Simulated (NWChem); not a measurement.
InAsH$_{6}$O; SMILES of its parts [AsH3].[OH][InH2]

```xyz
9

In     0.2323    -1.1087     0.0000
H      0.8843    -1.4742    -1.5607
H      0.8843    -1.4742     1.5607
O     -1.7397    -0.5556     0.0000
H     -2.3895    -1.2648     0.0000
As     0.0112     1.7681     0.0000
H     -0.8615     2.2490     1.1317
H     -0.8615     2.2490    -1.1317
H      0.9755     2.9406     0.0000
```
Atoms are numbered in this order, from 1.

Results from NWChem. STO-3G and 3-21G are far too small for this property and stand as cheap habits. Coordinates come from a PBE0/def2-SVP (def2 core potentials past Kr) optimisation. Not confirmed as a minimum by frequencies. Field at 589 nm.

**Question.** Predict the results for B3LYP/STO-3G (all-electron, non-relativistic). Quantities: isotropic polarisability (bohr³); anisotropy (bohr³).

**Answer.** 
```yaml
isotropic polarisability (bohr³): 35.1
anisotropy (bohr³): 14.6
```
